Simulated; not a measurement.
Reaction (ligand exchange at the Sn–C bond): `F[SiH2][CH2][SnH2][F]` + `OC(F)(F)F` → `[F][SnH2][O]C(F)(F)F` + `C[SiH2]F`

Computed with an electronic-structure code on PBE0-D4/def2-TZVP structures; ΔE is electronic, products minus reactants. CCSD(T)/CBS adds triple-zeta CCSD(T) − MP2 to the extrapolated MP2 energy (def2 sets, frozen cores). Elements past krypton have def2 core potentials. For Sn outer-core shells are correlated without core-valence functions, which leaves a few kJ/mol of doubt a bond. One conformer a species, not always the lowest.

`F[SiH2][CH2][SnH2][F]`:

Z-matrix (Å, degrees):
```
Si
C 1 1.859
F 1 1.606 2 108.3
H 1 1.480 2 111.2 3 -117.4
H 1 1.480 2 111.2 3 117.4
Sn 2 2.130 1 112.1 3 180.0
H 2 1.093 1 109.9 3 59.5
H 2 1.093 1 110.0 3 -59.5
F 6 1.935 2 101.9 1 0.1
H 6 1.703 2 114.8 1 -112.3
H 6 1.702 2 114.7 1 112.5
```

`OC(F)(F)F`:

```xyz
6

O    -0.195   -0.454   -0.973
C     0.219    0.125    0.164
F    -0.448    1.257    0.429
F     1.502    0.409    0.047
F     0.054   -0.672    1.228
H    -1.132   -0.665   -0.896
```

`[F][SnH2][O]C(F)(F)F`:

```xyz
9

F    -1.465   -1.935    0.971
Sn   -0.426   -1.337   -0.511
O     0.837   -0.037    0.307
C     0.565    1.247    0.413
F     0.755    1.908   -0.747
F     1.336    1.824    1.328
F    -0.723    1.476    0.761
H     0.584   -2.616   -0.950
H    -1.464   -0.530   -1.571
```

`C[SiH2]F`:

Cartesian coordinates in Å:
```
C 0.720 -0.671 -0.021
Si -0.613 0.617 -0.006
F -1.831 0.110 0.906
H 0.349 -1.615 -0.427
H 1.556 -0.338 -0.644
H 1.100 -0.855 0.986
H -0.129 1.895 0.574
H -1.152 0.858 -1.368
```

```
                species  HF/def2-TZVPP energy (Eh)
`F[SiH2][CH2][SnH2][F]`                 -742.73416
            `OC(F)(F)F`                 -411.83765
 `[F][SnH2][O]C(F)(F)F`                 -725.29372
             `C[SiH2]F`                 -429.29895
```

(1) Work out ΔE.

Largest T1 diagnostic among the species: 0.013.

Results:

(1) ΔE = (-725.29372) + (-429.29895) − (-742.73416) − (-411.83765) = -0.02086 Eh = -0.57 eV. CCSD(T)/CBS gives -0.43 eV.

From PBE to PBE0 (25 % exact exchange), in def2-TZVPP and without D4, ΔE moves by +0.04 eV. In def2-TZVPP, CCSD(T) changes the Hartree–Fock value by +0.16 eV (the triples alone add +0.01 eV) and MP2 changes it by +0.19 eV.

Wall times of runs on species here (6 to 11 atoms): PBE0-D4/def2-TZVPP single point (4 runs), 1.6 to 6.5 s each on 2 threads; CCSD(T)/def2-TZVPP single point (4 runs), 1.9 to 26 s each on 2 threads, plus one NVIDIA H100 GPU for 3 of the runs; PBE0-D4/def2-TZVP relaxation (4 runs), 10 s to 2.4 min each on 2 threads, plus one NVIDIA H100 GPU for 2 of the runs; PBE0-D4/def2-TZVP vibrational analysis (2 runs), 59 to 60 s each on 2 threads. The processor was AMD EPYC 7R13 (where recorded). Some hosts and some GPUs were shared with other jobs. The program was a development build.
